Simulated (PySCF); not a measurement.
C3H7ClOSi, SMILES C(=O)CC[SiH2]Cl.

Geometry: PBE0-D3(BJ)/def2-SVP. The structure was generated by enumeration, and PubChem lists no compound with its InChIKey, so it may never have been made. One conformer was computed; it need not be the lowest.

Two levels are set side by side: PBE/def2-TZVP (PySCF) and PBE0/def2-TZVP (PySCF). Same geometry, gas phase. Differences are taken from unrounded values.

```
quantity                      PBE0
---------------------------  -----
orbital gap (eV)              6.85
highest occupied level (eV)  -8.17
lowest empty level (eV)      -1.32
dipole moment (D)             4.50
mean polarisability (bohr³)   75.0
```

**Question.** What does PBE give, and how far is it from PBE0? (The exact figures need the calculation; the answer reports its results.)

**Answer.** 
```tsv
quantity	PBE	PBE minus PBE0
orbital gap (eV)	4.11	-2.73
highest occupied level (eV)	-6.64	1.53
lowest empty level (eV)	-2.53	-1.21
dipole moment (D)	4.35	-0.15
mean polarisability (bohr³)	78.2	3.2
```

Without exact exchange PBE keeps part of each electron's self-repulsion, which lifts occupied levels and narrows the gap. Loosely held outer electrons make PBE densities more polarisable. Differences between two approximate levels are no errors against the true value.

Rough cost on one machine, each run with all the roots and properties that it gave: PBE0 against PBE within a factor of 2.
